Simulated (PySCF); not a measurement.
Isomers of C5H15NSSi.

All values: PBE0/pcSseg-1 (PySCF) at GFN2-xTB geometries, gas phase, one conformer each.

Problem. Rank by HOMO energy, highest first.
A. `[CH3:1][CH:2]([CH3:3])[C@H:4]([CH3:5])[NH:6][SiH2:7][SH:8]` with C1–C2–C4–C5 -177°, C2–C4–N6–Si7 -137°, C4–N6–Si7–S8 180°, N6–Si7–S8–H -178°
B. `[CH3:1][S:2][SiH2:3][C:4]([CH3:5])([CH3:6])[CH2:7][NH2:8]` with C1–S2–Si3–C4 -174°, S2–Si3–C4–C5 -165°, Si3–C4–C7–N8 -53°, C4–C7–N8–H 78° and -164°
C. `[CH3:1][S:2][SiH2:3][CH2:4][CH2:5][N:6]([CH3:7])[CH3:8]` with C1–S2–Si3–C4 -178°, S2–Si3–C4–C5 -177°, Si3–C4–C5–N6 -167°, C4–C5–N6–C7 164°

Solution. C (-6.26 eV), B (-6.69 eV), A (-6.89 eV).

Problem. Rank by dipole moment, highest first.
A. `[CH3:1][CH:2]([CH3:3])[C@H:4]([CH3:5])[NH:6][SiH2:7][SH:8]` with C1–C2–C4–C5 -177°, C2–C4–N6–Si7 -137°, C4–N6–Si7–S8 180°, N6–Si7–S8–H -178°
B. `[CH3:1][S:2][SiH2:3][C:4]([CH3:5])([CH3:6])[CH2:7][NH2:8]` with C1–S2–Si3–C4 -174°, S2–Si3–C4–C5 -165°, Si3–C4–C7–N8 -53°, C4–C7–N8–H 78° and -164°
C. `[CH3:1][CH2:2][NH:3][SiH2:4][S:5][CH:6]([CH3:7])[CH3:8]` with C1–C2–N3–Si4 -86°, C2–N3–Si4–S5 175°, N3–Si4–S5–C6 176°, Si4–S5–C6–C7 154°

Solution. A (1.77 D), C (1.24 D), B (0.33 D).

Problem. Rank by LUMO energy, highest first.
A. `[CH3:1][CH:2]([CH3:3])[C@H:4]([CH3:5])[NH:6][SiH2:7][SH:8]` with C1–C2–C4–C5 -177°, C2–C4–N6–Si7 -137°, C4–N6–Si7–S8 180°, N6–Si7–S8–H -178°
B. `[CH3:1][CH2:2][NH:3][SiH2:4][S:5][CH:6]([CH3:7])[CH3:8]` with C1–C2–N3–Si4 -86°, C2–N3–Si4–S5 175°, N3–Si4–S5–C6 176°, Si4–S5–C6–C7 154°
C. `[CH3:1][CH:2]([CH3:3])[CH2:4][N:5]([CH3:6])[SiH2:7][SH:8]` with C1–C2–C4–N5 -175°, C2–C4–N5–C6 -100°, C4–N5–Si7–S8 27°, N5–Si7–S8–H 170°

Solution. C (0.50 eV), A (0.31 eV), B (0.15 eV).

All values together:

| SMILES | μ (D) | HOMO (eV) | LUMO (eV) | lowest IAO charge (e) | highest IAO charge (e) | lowest Hirshfeld charge (e) | highest Hirshfeld charge (e) |
| --- | --- | --- | --- | --- | --- | --- | --- |
| CCN[SiH2]SC(C)C | 1.24 | -6.61 | 0.15 | -0.675 (N) | +0.830 (Si) | -0.242 (N) | +0.330 (Si) |
| CS[SiH2]CCN(C)C | 1.72 | -6.26 | 0.37 | -0.540 (C) | +0.694 (Si) | -0.160 (C) | +0.312 (Si) |
| CC(C)CN(C)[SiH2]S | 1.62 | -6.37 | 0.50 | -0.517 (N) | +0.828 (Si) | -0.172 (N) | +0.341 (Si) |
| CC(C)[C@H](C)N[SiH2]S | 1.77 | -6.89 | 0.31 | -0.682 (N) | +0.848 (Si) | -0.229 (N) | +0.345 (Si) |
| CS[SiH2]C(C)(C)CN | 0.33 | -6.69 | 0.40 | -0.581 (N) | +0.655 (Si) | -0.226 (N) | +0.303 (Si) |

Conformers: `[CH3:1][CH2:2][NH:3][SiH2:4][S:5][CH:6]([CH3:7])[CH3:8]` with C1–C2–N3–Si4 -86°, C2–N3–Si4–S5 175°, N3–Si4–S5–C6 176°, Si4–S5–C6–C7 154°; `[CH3:1][S:2][SiH2:3][CH2:4][CH2:5][N:6]([CH3:7])[CH3:8]` with C1–S2–Si3–C4 -178°, S2–Si3–C4–C5 -177°, Si3–C4–C5–N6 -167°, C4–C5–N6–C7 164°; `[CH3:1][CH:2]([CH3:3])[CH2:4][N:5]([CH3:6])[SiH2:7][SH:8]` with C1–C2–C4–N5 -175°, C2–C4–N5–C6 -100°, C4–N5–Si7–S8 27°, N5–Si7–S8–H 170°; `[CH3:1][CH:2]([CH3:3])[C@H:4]([CH3:5])[NH:6][SiH2:7][SH:8]` with C1–C2–C4–C5 -177°, C2–C4–N6–Si7 -137°, C4–N6–Si7–S8 180°, N6–Si7–S8–H -178°; `[CH3:1][S:2][SiH2:3][C:4]([CH3:5])([CH3:6])[CH2:7][NH2:8]` with C1–S2–Si3–C4 -174°, S2–Si3–C4–C5 -165°, Si3–C4–C7–N8 -53°, C4–C7–N8–H 78° and -164°.

Cost: 5 timed runs behind this (PBE0/pcSseg-1 NMR shielding; inputs of 23 atoms) took 68 s to 2.1 min of wall time each (median 1.9 min), on one thread of various Arm Neoverse and Intel Xeon processors. The hosts were shared with other jobs, which can slow a run.
